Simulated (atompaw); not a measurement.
## Varying the PAW (atompaw) potential for platinum (Pt)

Base potential:

```json
{
 "Element": "platinum (Pt)",
 "Generator": "atompaw 4.2.0.5",
 "Type": "PAW",
 "Functional": "PBEsol",
 "Relativity": "scalar-relativistic",
 "Frozen core": "[Kr] 4d10 4f14 5s2",
 "Valence charge": "16",
 "Reference configuration": "5p6 5d9 6s1 6p0",
 "Partial waves": "6s (bound); 6s channel at 0.6 Ry; 5p (bound); 6p (bound, empty); 5d (bound); 5d channel at 0.1 Ry",
 "Local potential": "troulliermartins scheme with l = 3 at 1 Ry, radius 2.25 bohr",
 "Core correction": "smooth core density matched at 1.65 bohr",
 "Augmentation charge": "sinc compensation charge, radius 2.05 bohr; PAW radius 2.80 bohr; waves and projectors: bloechl"
}
```

All-electron outer shells of the reference configuration (PBEsol, scalar-relativistic, ld1.x):

| shell | level (eV) | outermost node (bohr) | outermost maximum (bohr) |
| --- | --- | --- | --- |
| 5s | -101.88 | 0.49 | 0.87 |
| 4f | -70.14 | – | 0.38 |
| 5p | -56.04 | 0.53 | 0.98 |
| 5d | -6.17 | 0.57 | 1.26 |
| 6s | -5.70 | 1.14 | 2.38 |
| 6p | -0.78 | 1.36 | 3.60 |

Cutoffs, loose and tight: the cutoffs (Ry, on a coarse ladder) from which the occupation-weighted sum of valence levels, in a spherical-Bessel basis at the reference potential, stays within 10 and 1 mRy of its value at 400 Ry. They see the waves, projectors and local potential, not the compensation charge or the core. A dash means not determined.

A true bound ghost makes a file unfit for plane-wave use even where its test errors are small: the radial tests pick states by their node count and pass the ghost by.

| change | outcome | cutoff, loose | cutoff, tight | bound ghosts |
| --- | --- | --- | --- | --- |
| base | generated | 35 Ry | 55 Ry | s |
| local potential ultrasoft scheme with l = 3 at 1 Ry, radius 2.25 bohr | generated | 35 Ry | 40 Ry | s |
| core correction smooth core density matched at 1.52 bohr | generated | 35 Ry | 55 Ry | s |
| reference 5p6 5d7 6s0 6p0 | generated | 40 Ry | 70 Ry | s |
| local potential troulliermartins scheme with l = 3 at 1 Ry, radius 1.70 bohr | failed: atompaw: The overlap operator has at least one negative eigenvalue! | – | – | – |
| waves 6s (bound): rc 2.80 bohr; 6s channel at 0.6 Ry: rc 2.80 bohr; 5p (bound): rc 1.40 bohr; 6p (bound): rc 1.85 bohr; 5d (bound): rc 2.35 bohr; 5d channel at 0.1 Ry: rc 2.80 bohr; augmentation sinc compensation charge, radius 2.05 bohr; PAW radius 2.80 bohr; waves and projectors: custom rrkj vanderbiltortho | failed: atompaw: The overlap operator has at least one negative eigenvalue! | – | – | – |
| augmentation sinc compensation charge, radius 1.64 bohr; PAW radius 2.80 bohr; waves and projectors: bloechl | generated | 35 Ry | 55 Ry | s |
| functional LDA (PW92) | generated | 35 Ry | 55 Ry | s |
| wave 5d channel at 0.1 Ry becomes 5d channel at 6.64 Ry | generated | 35 Ry | 55 Ry | s |
| waves 6s (bound): rc 2.80 bohr; 6s channel at 0.6 Ry: rc 2.80 bohr; 5p (bound): rc 1.40 bohr; 6p (bound): rc 1.85 bohr; 5d (bound): rc 2.35 bohr; 5d channel at 0.1 Ry: rc 2.80 bohr; augmentation sinc compensation charge, radius 2.05 bohr; PAW radius 2.80 bohr; waves and projectors: custom polynom gramschmidtortho | failed: atompaw: The overlap operator has at least one negative eigenvalue! | – | – | – |
| augmentation besselshape compensation charge, radius 2.05 bohr; PAW radius 2.80 bohr; waves and projectors: bloechl | generated | 35 Ry | 55 Ry | s |

Task: What comes out with this change to the base: core [Kr] 4d10 4f14, valence charge 18; reference 5s2 5p6 5d9 6s1 6p0; waves now 5s (bound); 6s (bound); 5p (bound); 6p (bound); 5d (bound); 5d channel at 0.05 Ry; local potential troulliermartins scheme with l = 3 at 1 Ry, radius 1.60 bohr; augmentation sinc compensation charge, radius 2.00 bohr; PAW radius 2.15 bohr; waves and projectors: bloechl?

Result: outcome: generated, no UPF (negative core plus compensation charge); cutoff, loose: 120 Ry; cutoff, tight: 160 Ry; bound ghosts: none.

Task: What comes out with this change to the base: all radii scaled by about 0.90 (s 2.52, p 1.26, d 2.12 bohr); local potential troulliermartins scheme with l = 3 at 1 Ry, radius 2.02 bohr; augmentation sinc compensation charge, radius 1.84 bohr; PAW radius 2.52 bohr; waves and projectors: bloechl; core correction smooth core density matched at 1.48 bohr?

Result: outcome: generated; cutoff, loose: 45 Ry; cutoff, tight: 70 Ry; bound ghosts: s.

Cost: 13 timed runs behind this (3 unconverged or failed) lasted 10 to 16 s of wall time each (median 11 s), on one thread (processor not recorded).
